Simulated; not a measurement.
Consider the formal exchange of groups at a C–O bond: `BOC=N` + `B[CH2][GeH3]` → `B[CH]([GeH3])C=N` + `BO`.

Isolated molecules relaxed with PBE0-D4/def2-TZVP; ΔE leaves out vibrations. CCSD(T)/CBS adds triple-zeta CCSD(T) − MP2 to the extrapolated MP2 energy (def2 sets, frozen cores). This one scheme is used for every species. DFT in def2-TZVPP. For Ge outer-core shells are correlated without core-valence functions, which leaves a few kJ/mol of doubt a bond. Scalar relativity is left out up to krypton. Each species was taken in one conformer, which may not be the lowest.

CCSD(T)/CBS gives -21.9 kJ/mol.

Task: Another level gave -25.0 kJ/mol. Which?
A. B2PLYP/def2-TZVPP
B. MP2/def2-TZVPP
C. HF/def2-TZVPP
D. CCSD(T)/def2-TZVPP

Result: B. MP2/def2-TZVPP -25.0, B2PLYP -12.4, CCSD(T)/def2-TZVPP -19.8, HF/def2-TZVPP 7.9 kJ/mol.

Largest T1 diagnostic among the species: 0.015.

The D4 term adds −6.2 kJ/mol with B3LYP and −3.6 kJ/mol with PBE0; it sums over pairs of atoms, weighted by their polarisabilities, and B3LYP, whose exchange is more repulsive, gets the larger term. In def2-TZVPP, CCSD(T) changes the Hartree–Fock value by −27.6 kJ/mol (the triples alone add −3.5 kJ/mol) and MP2 changes it by −32.9 kJ/mol.

B3LYP here is the variant with VWN-RPA as its local correlation; programs differ in this.

CCSD(T)/CBS has its own doubt, a few kJ/mol and more with outer-core shells, so smaller differences from it don't rank the levels.

Wall times of runs on species here (5 to 13 atoms): PBE0-D4/def2-TZVPP single point (4 runs), 0.65 to 6.5 s each on 2 threads, plus one NVIDIA H100 GPU for one of the runs; PBE0-D4/def2-TZVP vibrational analysis (3 runs), 13 s to 1.7 min each on 2 threads. They ran on various AMD EPYC and Arm Neoverse processors (where recorded). Some hosts and some GPUs were shared with other jobs. The program was a development build.
